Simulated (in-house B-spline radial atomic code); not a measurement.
**Removing the outer electron from species of like outer shells: F²⁺ to At²⁺**

All numbers come from an all-electron radial atomic-structure program (B-spline basis), all electrons, at the radial basis limit: mean fields, RPA and GW scalar-relativistic (one-electron X2C; non-relativistic for the lightest neutral atoms and singly charged ions), without spin-orbit coupling, Breit or QED terms, open shells spin-polarised at highest spin; Brueckner, CI + MBPT and self-energy runs four-component with Breit and QED terms. References are NIST's ionisation energies. They run between lowest fine-structure levels, which the runs without spin-orbit coupling average over.

Columns: (a) minus the highest LDA VWN5 level; (b) minus the highest PBE level; (c) minus the highest r2SCAN level; (d) minus the highest LC-wPBE level; (e) minus the highest Hartree-Fock level; (f) G0W0 on Hartree-Fock. Each gives computed minus reference, in eV; a star marks a semi-empirical reference. Species are left out where the tabulated value is theory, is uncertain by more than 0.12 eV, or (13 ions, such as In⁴⁺, Te⁴⁺ and Bi⁴⁺) lies off its series for all methods alike, which flatters the means a little.

```json
{"species": "F²⁺", "configuration": "[He] 2s2 2p3", "reference (eV)": "62.71*", "(a)": "-11.10", "(b)": "-11.15", "(c)": "-9.90", "(d)": "-5.45", "(e)": "+1.17", "(f)": "+0.50"}
{"species": "Cl²⁺", "configuration": "[Ne] 3s2 3p3", "reference (eV)": "39.80 ± 0.1*", "(a)": "-6.77", "(b)": "-6.71", "(c)": "-6.04", "(d)": "-1.81", "(e)": "-0.11", "(f)": "+0.27"}
{"species": "Br²⁺", "configuration": "[Ar] 3d10 4s2 4p3", "reference (eV)": "34.87 ± 0.02", "(a)": "?", "(b)": "?", "(c)": "?", "(d)": "?", "(e)": "?", "(f)": "?"}
{"species": "I²⁺", "configuration": "[Kr] 4d10 5s2 5p3", "reference (eV)": "29.57 ± 0.03", "(a)": "-4.01", "(b)": "-4.08", "(c)": "-3.57", "(d)": "+0.19", "(e)": "+0.76", "(f)": "+1.40"}
{"species": "At²⁺", "configuration": "[Xe] 4f14 5d10 6s2 6p3", "reference (eV)": "26.58 ± 0.05*", "(a)": "-2.39", "(b)": "-2.51", "(c)": "-2.00", "(d)": "+1.64", "(e)": "+2.09", "(f)": "+2.75"}
```

(1) What are the differences for Br²⁺?

(2) How do the methods rank over these species?

Results:

(1) (a) -5.40; (b) -5.44; (c) -4.83; (d) -0.82; (e) +0.34; (f) +0.84 eV.

(2) Mean absolute differences: minus the highest Hartree-Fock level 0.89 eV; G0W0 on Hartree-Fock 1.15 eV; minus the highest LC-wPBE level 1.98 eV; minus the highest r2SCAN level 5.27 eV; minus the highest LDA VWN5 level 5.94 eV; minus the highest PBE level 5.98 eV. One-signed throughout: minus the highest LDA VWN5 level (too low), minus the highest PBE level (too low), minus the highest r2SCAN level (too low), G0W0 on Hartree-Fock (too high). Levels of semilocal functionals lie too high since their potentials lack the −1/r tail; exact exchange restores part of it.

Cost: 39 timed runs behind this needed 1 to 17 s of wall time each (median 3.4 s), on one thread (processor not recorded).
